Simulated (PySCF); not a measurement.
Cards and structures have been mixed up. Pair them.

Structures:
1. `CC(C)C[P@](C)(=O)O`
2. `C=C/C(=C/C)OC`
3. `CC(=O)OC[C@H]([SiH3])C#N`

Card P (geometry GFN2-xTB):
- Rotational constants A, B, C: 2.778, 1.036, 0.975 GHz
- HOMO energy (PBE0/pcSseg-1): -7.70 eV
- Point group: C1
- Dipole moment (PBE0/pcSseg-1): 2.58 D

Card Q (geometry GFN2-xTB):
- Rotational constants A, B, C: 3.941, 2.053, 1.455 GHz
- Dipole moment (PBE0/pcSseg-1): 1.31 D
- Isotropic shieldings of nuclei other than C and H, by class (GIAO PBE0/pcSseg-1): 276 (1 O) ppm
- Point group: C1
- 13C chemical shifts (computed TMS as zero) by class (GIAO PBE0/pcSseg-1): 164.5 (1 C), 139.2 (1 C), 127.0 (1 C), 119.2 (1 C), 59.5 (1 C), 14.5 (1 C) ppm
- HOMO energy (PBE0/pcSseg-1): -6.41 eV

Card R (geometry GFN2-xTB):
- Rotational constants A, B, C: 2.466, 0.773, 0.620 GHz
- Point group: C1
- HOMO energy (PBE0/pcSseg-1): -8.45 eV
- Dipole moment (PBE0/pcSseg-1): 4.85 D

Each SMILES stands for a single optimised conformer of the isolated species, non-relativistic unless stated. Electronic properties by PySCF. NMR classes are plain means over equivalent atoms (diastereotopic ones count apart unless rotation or inversion swaps them), as if these changed places fast.

Q: Which card belongs to which structure?

A: P = 1, Q = 2, R = 3. What ties each card to its structure:
- 1 (card P), C5H13O2P, monoisotopic mass 136.1 u, 8 heavy atoms: an asymmetric top with C = 0.975 GHz; dipole 2.58 D.
- 2 (card Q), C6H10O, monoisotopic mass 98.1 u, 7 heavy atoms: 6 C in 6 classes; the least shielded carbon (164.5 ppm) is a vinylic carbon bearing oxygen; an asymmetric top with C = 1.455 GHz, the highest such constant on the cards; dipole 1.31 D.
- 3 (card R), C5H9NO2Si, monoisotopic mass 143.0 u, 9 heavy atoms: an asymmetric top with C = 0.620 GHz, the lowest such constant on the cards; dipole 4.85 D.

Cost: 3 timed runs behind this (PBE0/pcSseg-1 NMR shielding; inputs of 17 to 21 atoms) needed 33 s to 1.9 min of wall time each, on one thread of Intel Xeon at 2.5 GHz (where recorded). Some hosts were shared, so the times are rough.
